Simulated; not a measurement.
Task: Species: Bk8+. Configuration: [Hg] 5f6 6p3 (the NIST ground configuration). Calculated with a radial shooting solver on a logarithmic mesh with Libxc functionals: Dirac Kohn-Sham, LB94 model potential, spin-unpolarised, spherical densities, finite nucleus; open shells fill j = l - 1/2 first; Fermi nuclear charge, rms radius 5.82 fm (estimated from 0.836 A^(1/3) + 0.57 fm).

Spin-orbit splittings of the eigenvalues, e(l+1/2) - e(l-1/2), with zeta = 2 splitting/(2l+1) and mean radii in bohr:

shell  occ.  splitting (eV)  zeta (eV)  <r> j=l-1/2  <r> j=l+1/2
2p        6            5032       3355      0.04166      0.05261
3p        6            1174      782.9       0.1268       0.1464
3d       10           231.0      92.38       0.1258       0.1315
4p        6           312.7      208.5       0.2908       0.3286
4d       10           56.53      22.61       0.3231       0.3340
4f       14               ?          ?       0.3180       0.3233
5p        6           80.60      53.73       0.6176       0.6981
5d       10           12.10      4.840       0.7646       0.7911
5f        6           1.947     0.5563        1.020        1.038
6p        3           17.36      11.57        1.337        1.500
6d        0           2.309     0.9237        1.770        1.816

Estimate the 4f splitting.

Result: 15.48 eV (zeta = 4.424 eV).

The run behind this needed 0.26 s (wall time) on one thread (processor not recorded).
